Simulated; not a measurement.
Compare A (`O[SiH]1OCS1`) with its isomer B (`O=C(S)O[SiH3]`).

Isolated molecules relaxed with PBE0-D4/def2-TZVP; ΔE leaves out vibrations. CBS: MP2 limit from def2 TZ/QZ plus the TZ coupled-cluster correction, frozen cores. DFT in def2-TZVPP. B3LYP here is the variant with VWN-RPA as its local correlation; programs differ in this. Each species was taken in one conformer, which may not be the lowest.

(1) Which is lower in electronic energy at CCSD(T)/CBS, and by how much? (Best estimate.)

(2) Give E(B) − E(A) in kJ/mol with ωB97M-V, CCSD(T)/def2-TZVPP, LDA (SPW92), PBE-D4, CCSD(T)/def2-SVP, B3LYP-D4, BLYP-D4. (An estimate is asked.)

(3) Does the order hold for the free energy at 298.15 K (harmonic terms from PBE0-D4)? (Estimate.)

Largest T1 diagnostic: 0.015.

Answers

(1) Computed: A, by 175.2 kJ/mol.

(2) The calculation gave: ωB97M-V 166.3, CCSD(T)/def2-TZVPP 163.9, LDA (SPW92) 162.1, PBE-D4 148.6, CCSD(T)/def2-SVP 100.7, B3LYP-D4 146.0, BLYP-D4 129.6. None reverses the order clearly.

(3) Computed: Yes: G(B) − G(A) = +149.2 kJ/mol, for one conformer each.

At CCSD(T), def2-SVP lies −74.5 kJ/mol from the extrapolated value and def2-TZVPP −11.3 kJ/mol. From PBE to PBE0 (25 % exact exchange), in def2-TZVPP and without D4, E(B) − E(A) moves by +17.8 kJ/mol.

Wall-clock times of runs on species here (9 atoms): BLYP-D4/def2-TZVPP single point (2 runs), 1.8 to 2.1 s each; PBE0-D4/def2-TZVP vibrational analysis (2 runs), 92 s to 2.8 min each. They ran on 4 threads of Arm Neoverse V2 or Intel Xeon Platinum 8259CL. The hosts were shared, and the program was a development build.
